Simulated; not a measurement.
Db37+, configuration [Kr] 4d10 4f14 5s2 5p(1/2: 1, 3/2: 4) 5d(3/2: 1, 5/2: 0) (not the ground configuration). Method: Dirac Kohn-Sham, PBE, spin-unpolarised, spherical densities, finite nucleus; Fermi nuclear charge, rms radius 5.96 fm (estimated from 0.836 A^(1/3) + 0.57 fm); computed with a radial shooting solver on a logarithmic mesh with Libxc functionals.

Normalised radial functions P(r) = r R(r) (large component), r in bohr:

```
   r/bohr * 4d5/2, o 5p1/2 (the largest magnitude, 2.06, reaches the edge; | marks zero, & curves that meet)
 0.000803                             *o
 0.001046                             *o
 0.001362                             *o
 0.001759                             *o
  0.00229                             * o
 0.002982                             * o
 0.003883                             *  o
 0.005016                             *  o
 0.006531                             *   o
 0.008505                             *    o
  0.01099                             |*    o
  0.01431                             |*     o
  0.01863                             | *    o
  0.02406                             |   *  o
  0.03133                             |   o *
   0.0408                             o         *
  0.05312                        o    |             *
  0.06862                    o        |                *
  0.08936                    o        |               *
   0.1164                          o  |        *
   0.1503                         *   |       o
   0.1957           *                 |             o
   0.2548  *                          |       o
   0.3292    *                o       |
   0.4286        o    *               |
   0.5582        o              *     |
   0.7268                  o         *|
   0.9388                          o  *
    1.222                             &
    1.592                             &
```

4d5/2: eigenvalue -2331.9 eV, 1 radial node at r = 0.141 bohr, <r> = 0.292 bohr, 90 % of the charge inside 0.429 bohr. 5p1/2: eigenvalue -1545.5 eV, 3 radial nodes at r = 0.0411, 0.125, 0.293 bohr, <r> = 0.491 bohr, 90 % of the charge inside 0.690 bohr.

Cost: the run behind this took 0.14 s of wall time on one thread (processor not recorded).
